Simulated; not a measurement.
CH3FO2W, SMILES `[CH3][W](=[O])(=[O])[F]` at its PBE0-D4/def2-TZVP geometry, where that method's forces vanish. Charge 0, multiplicity 1. W: def2 effective core potential.

```xyz
8

C     0.4544   -0.7268   -0.6910
W    -0.4212    0.6556    0.6265
O     0.4677    0.5033    2.0649
O    -0.0854    2.1737   -0.0555
F    -2.2380    0.3130    0.8303
H     0.3319   -1.7382   -0.2921
H     1.5206   -0.5262   -0.8136
H    -0.0301   -0.6544   -1.6694
```

What forces (eV/Å) does PBE-D4/def2-TZVPP give on these atoms? (Best estimate.)

The calculation gave: 
```
C1  -0.006  0.011  0.009
W2  -0.456 -0.771 -0.489
O3   0.608 -0.059  0.982
O4   0.241  1.049 -0.424
F5  -0.503 -0.071  0.076
H6  -0.014 -0.194  0.072
H7   0.213  0.024 -0.037
H8  -0.082  0.012 -0.189
```

Wall times of runs on this molecule (8 atoms): PBE-D4/def2-TZVPP single point, 1.6 s; PBE0-D4/def2-TZVP vibrational analysis, 67 s. They ran on 4 threads of Intel Xeon Platinum 8488C. The hosts were shared with other jobs. The program was a development build.
